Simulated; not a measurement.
The numbers below are computed, except where a source is named.
The tungsten ion W36+, 38 electrons, occupied as [Kr] 4d2 (the NIST ground configuration).

Code: a radial shooting solver on a logarithmic mesh with Libxc functionals. Model: scalar-relativistic Kohn-Sham, PBE, spin-polarised, spherical densities, finite nucleus; open shells are filled with parallel spins first (spin-orbit coupling, left out, can overturn this in heavy ions); Fermi nuclear charge, rms radius 5.3658 fm.

Energy parts (eV):
| part | energy |
|---|---|
| total | -418715.18 |
| kinetic | 463335.63 |
| electron-nucleus | -973155.15 |
| Hartree | 98240.09 |
| exchange-correlation | -7135.75 |

Orbitals (lengths in bohr, moments of r in powers of bohr; r(90%) holds 90 % of the orbital's charge):
[
 {"orbital": "1s up", "occ.": "1", "eigenvalue (eV)": "-70995.88", "r(90%)": "0.0334"},
 {"orbital": "1s down", "occ.": "1", "eigenvalue (eV)": "-70995.85", "r(90%)": "0.0334"},
 {"orbital": "2s up", "occ.": "1", "eigenvalue (eV)": "-13521.81", "r(90%)": "0.120"},
 {"orbital": "2s down", "occ.": "1", "eigenvalue (eV)": "-13519.56", "r(90%)": "0.120"},
 {"orbital": "2p up", "occ.": "3", "eigenvalue (eV)": "-12020.41", "r(90%)": "0.113"},
 {"orbital": "2p down", "occ.": "3", "eigenvalue (eV)": "-12018.59", "r(90%)": "0.113"},
 {"orbital": "3s up", "occ.": "1", "eigenvalue (eV)": "-4249.825", "r(90%)": "0.292"},
 {"orbital": "3s down", "occ.": "1", "eigenvalue (eV)": "-4248.693", "r(90%)": "0.291"},
 {"orbital": "3p up", "occ.": "3", "eigenvalue (eV)": "-3804.059", "r(90%)": "0.297"},
 {"orbital": "3p down", "occ.": "3", "eigenvalue (eV)": "-3802.792", "r(90%)": "0.297"},
 {"orbital": "3d up", "occ.": "5", "eigenvalue (eV)": "-3301.309", "r(90%)": "0.278"},
 {"orbital": "3d down", "occ.": "5", "eigenvalue (eV)": "-3299.414", "r(90%)": "0.277"},
 {"orbital": "4s up", "occ.": "1", "eigenvalue (eV)": "-1890.639", "r(90%)": "0.577"},
 {"orbital": "4s down", "occ.": "1", "eigenvalue (eV)": "-1884.425", "r(90%)": "0.577"},
 {"orbital": "4p up", "occ.": "3", "eigenvalue (eV)": "-1726.732", "r(90%)": "0.600"},
 {"orbital": "4p down", "occ.": "3", "eigenvalue (eV)": "-1720.607", "r(90%)": "0.600"},
 {"orbital": "4d up", "occ.": "2", "eigenvalue (eV)": "-1531.016", "r(90%)": "0.612"},
 {"orbital": "4d down", "occ.": "0", "eigenvalue (eV)": "-1524.935", "r(90%)": "0.612"},
 {"orbital": "5s up", "occ.": "0", "eigenvalue (eV)": "-1060.602", "r(90%)": "0.980"},
 {"orbital": "5s down", "occ.": "0", "eigenvalue (eV)": "-1057.871", "r(90%)": "0.981"},
 {"orbital": "5p up", "occ.": "0", "eigenvalue (eV)": "-987.0664", "r(90%)": "1.02"},
 {"orbital": "5p down", "occ.": "0", "eigenvalue (eV)": "-984.4593", "r(90%)": "1.02"}
]

The highest occupied level is 4d up at -1531.0 eV. The electron density at the nucleus is 1.518e+06 e/bohr^3 (large components only). Summed over all electrons, <r^2> = 2.770 bohr^2, which gives a Langevin (diamagnetic) susceptibility term of -2.19 x 10^-6 cm^3/mol. The spin density at the nucleus is -18.03 e/bohr^3 (1s -1.54, 2s -15.76, 3s -3.73, 4s 3.00). For comparison, the ionisation energy in NIST's Atomic Spectra Database is 1569 eV (semi-empirical). In exact Kohn-Sham theory the highest level is minus the ionisation energy, but local and semilocal functionals leave it too shallow, through self-interaction and a potential that decays too fast; potentials with the right tail come closer. Spin moment in Bohr magnetons: 2. The density falls to 0.001 e/bohr^3 at r = 1.09 bohr.

Run time: the calculation behind this took 0.18 s on one thread (processor not recorded).
